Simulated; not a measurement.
`C#[C][Hf]([OH])([F])[F]` + `C=C(O)Br` → `[OH][Hf]([F])([F])[Br]` + `C#CC(=C)O`  (formal exchange of groups at the Hf–C bond)

Calculated with an electronic-structure code (gas phase, PBE0-D4/def2-TZVP geometries, no zero-point term in ΔE). CCSD(T)/CBS is the MP2 limit (def2-TZVPP, def2-QZVPP) plus CCSD(T) − MP2 in def2-TZVPP, frozen cores. DFT in def2-TZVPP. B3LYP here is the variant with VWN-RPA as its local correlation; programs differ in this. HSE06 is defined as in plane-wave codes. Elements past krypton have def2 core potentials. For Br, Hf outer-core shells are correlated without core-valence functions, which leaves a few kJ/mol of doubt a bond. Scalar relativity is left out up to krypton. One conformer a species, not always the lowest.

```
             level  ΔE (kJ/mol)  difference from CCSD(T)/CBS
            PBE-D4       -177.4                         -0.6
         revPBE-D4       -173.9                          2.9
           BLYP-D4       -173.7                          3.1
         r2SCAN-D4       -184.1                         -7.3
            B97M-V       -181.8                         -5.0
           PBE0-D4       -183.9                         -7.1
          B3LYP-D4       -180.5                         -3.7
        r2SCANh-D4       -185.6                         -8.8
        r2SCAN0-D4       -187.9                        -11.1
          HSE06-D4       -184.0                         -7.2
          BHLYP-D4       -187.6                        -10.8
      CAM-B3LYP-D4       -182.1                         -5.3
           ωB97X-V       -176.7                          0.1
           ωB97M-V       -175.6                          1.2
            B2PLYP       -178.7                         -1.9
          PBE-QIDH       -183.6                         -6.8
               PBE       -177.7                         -0.9
            revPBE       -174.1                          2.7
            r2SCAN       -184.1                         -7.3
              PBE0       -184.0                         -7.2
             B3LYP       -181.2                         -4.4
           r2SCAN0       -187.9                        -11.1
             HSE06       -184.1                         -7.3
             BHLYP       -188.2                        -11.4
         CAM-B3LYP       -182.3                         -5.5
           LC-ωPBE       -182.0                         -5.2
RPA@PBE/def2-TZVPP       -158.7                         18.1
       HF/def2-SVP       -200.2                        -23.4
      MP2/def2-SVP       -189.7                        -12.9
     CCSD/def2-SVP       -187.9                        -11.1
  CCSD(T)/def2-SVP       -186.4                         -9.6
     HF/def2-TZVPP       -191.1                        -14.3
    MP2/def2-TZVPP       -174.2                          2.6
   CCSD/def2-TZVPP       -173.3                          3.5
CCSD(T)/def2-TZVPP       -171.1                          5.7
     HF/def2-QZVPP       -191.6                        -14.8
    MP2/def2-QZVPP       -177.7                         -0.9
SCS-MP2/def2-QZVPP       -174.2                          2.6
      HF/CBS(def2)       -191.7                        -14.9
     MP2/CBS(def2)       -179.9                         -3.1
       CCSD(T)/CBS       -176.8                            0
```

Largest T1 diagnostic among the species: 0.016.

From BLYP to BHLYP (50 % exact exchange), in def2-TZVPP and without D4, ΔE moves by −13.6 kJ/mol. Leaving LDA and LC-ωPBE aside and taking each functional with its dispersion term where it has one, the values spread over 14.2 kJ/mol, from r2SCAN0-D4 to BLYP-D4. LDA lies −10.1 kJ/mol from PBE without D4. At CCSD(T), def2-SVP lies −9.6 kJ/mol from the extrapolated value and def2-TZVPP +5.7 kJ/mol.

CCSD(T)/CBS has its own doubt, a few kJ/mol and more with outer-core shells, so smaller differences from it don't rank the levels.

Wall-clock times of runs on species here (6 to 9 atoms): revPBE-D4/def2-TZVPP single point (4 runs), 0.9 to 2.1 s each; PBE0-D4/def2-TZVPP single point (4 runs), 1.1 to 3.5 s each; B3LYP-D4/def2-TZVPP single point (4 runs), 1.8 to 5.5 s each; r2SCAN0-D4/def2-TZVPP single point (4 runs), 1.8 to 6.5 s each; wB97M-V/def2-TZVPP single point (4 runs), 3.8 to 14 s each; CCSD(T)/def2-TZVPP single point (4 runs), 31 s to 4.4 min each. They ran on 2 to 4 threads of Arm Neoverse V2 or Intel Xeon Platinum 8488C (where recorded). Some hosts were shared, so the times are rough. The program was a development build.
